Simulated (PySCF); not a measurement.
**Relativistic terms along the 18-electron series**

Hartree-Fock calculated with PySCF 2.14 for the closed shells 1s1/2, 2s1/2, 2p1/2, 2p3/2, 3s1/2, 3p1/2, 3p3/2, each ion in its own even-tempered s, p basis with a Gaussian nucleus. DC is four-component Dirac-Coulomb; Gaunt and Breit enter at first order (for levels, after relaxing the spinors in their mean field); X2C-1e keeps the bare 1/r₁₂; QED is absent.

Interval 3p3/2 − 3p1/2 (occupied levels) in eV:

| ion | bare X2C-1e | screened X2C-1e | DC | DC+Breit | bare/DC+Breit | screened/DC+Breit |
| --- | --- | --- | --- | --- | --- | --- |
| Mn⁷⁺ | 1.809 | 1.663 | 1.636 | 1.592 | 1.136 | 1.044 |
| Ge¹⁴⁺ | 6.655 | 6.232 | 6.163 | 6.035 | 1.103 | 1.033 |
| Zr²²⁺ | 19.96 | 18.94 | 18.79 | 18.48 | 1.080 | 1.025 |
| Sb³³⁺ | 63.23 | 60.64 | 60.35 | 59.54 | 1.062 | 1.018 |
| Pr⁴¹⁺ | 125.2 | 120.7 | 120.3 | 118.8 | 1.053 | 1.015 |
| Gd⁴⁶⁺ | 183.3 | 177.2 | 176.7 | 174.8 | 1.049 | 1.014 |
| Tm⁵¹⁺ | 261.3 | 253.1 | 252.7 | 250.0 | 1.045 | 1.012 |
| Os⁵⁸⁺ | 413.9 | 401.7 | 401.6 | 397.5 | 1.041 | 1.011 |
| No⁸⁴⁺ | 1808 | 1763 | 1770 | 1754 | 1.031 | 1.005 |

**Question.** Estimate the missing row, At⁶⁷⁺.

**Answer.** The calculation gives bare X2C-1e 712.6; screened X2C-1e 693.2; DC 693.9; DC+Breit 687.3; bare/DC+Breit 1.037; screened/DC+Breit 1.009.

The bare one-electron operator overshoots most at low Z (ratio 1.14 for Mn⁷⁺, 1.03 for No⁸⁴⁺), because the two-electron spin-orbit terms, set mainly by the inner electrons, fall against the nuclear term as σ/Z; here (ratio − 1) × Z is 3.4 for the first ion and 3.2 for the last. From Z = 32 to 102 the DC+Breit interval grows as Z to the power 4.89.

Timing: 10 timed runs behind this needed 2 to 4.5 min of wall time each (median 2.6 min), on one thread of various Arm Neoverse and Intel Xeon processors. The hosts were shared with other jobs.
